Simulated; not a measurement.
The numbers below are computed, except where a source is named.
Species: Pr+. Configuration: [Kr] 4d10 4f3 5s1 5p6 6s1 7s1 (not the ground configuration).

Level of theory: scalar-relativistic Kohn-Sham, PBE, spin-unpolarised, spherical densities, finite nucleus; Fermi nuclear charge, rms radius 4.8919 fm (a radial shooting solver on a logarithmic mesh with Libxc functionals).

Energy parts (hartree):
total: -9234.9924
kinetic: 9807.2856
electron-nucleus: -22374.5195
Hartree: 3547.4809
exchange-correlation: -215.2393

Orbitals (lengths in bohr, moments of r in powers of bohr; r(max) is where P^2 peaks):
1s: occ. 2; eigenvalue (hartree) -1537.135; r(max) 0.01541; <r^2> 0.0007896
2s: occ. 2; eigenvalue (hartree) -247.7539; r(max) 0.08725; <r^2> 0.01253
2p: occ. 6; eigenvalue (hartree) -221.7543; r(max) 0.07027; <r^2> 0.01001
3s: occ. 2; eigenvalue (hartree) -53.87120; r(max) 0.2491; <r^2> 0.08473
3p: occ. 6; eigenvalue (hartree) -45.63481; r(max) 0.2438; <r^2> 0.08475
3d: occ. 10; eigenvalue (hartree) -34.07025; r(max) 0.2005; <r^2> 0.07214
4s: occ. 2; eigenvalue (hartree) -11.14020; r(max) 0.5790; <r^2> 0.4373
4p: occ. 6; eigenvalue (hartree) -8.45023; r(max) 0.6045; <r^2> 0.4945
4d: occ. 10; eigenvalue (hartree) -4.60190; r(max) 0.6358; <r^2> 0.6133
4f: occ. 3; eigenvalue (hartree) -0.56765; r(max) 0.6897; <r^2> 1.529
5s: occ. 1; eigenvalue (hartree) -1.94209; r(max) 1.345; <r^2> 2.474
5p: occ. 6; eigenvalue (hartree) -1.27539; r(max) 1.515; <r^2> 3.303
6s: occ. 1; eigenvalue (hartree) -0.41948; r(max) 3.287; <r^2> 14.87
6p: occ. 0; eigenvalue (hartree) -0.28164; r(max) 3.993; <r^2> 23.24
7s: occ. 1; eigenvalue (hartree) -0.16064; r(max) 7.536; <r^2> 65.91

The highest occupied level is 7s at -4.371 eV. The configuration is held as typed, so some empty levels lie below it. The electron density at the nucleus is 4.334e+05 e/bohr^3 (large components only).

The calculation behind this took 0.21 s (wall time) on one thread (processor not recorded).
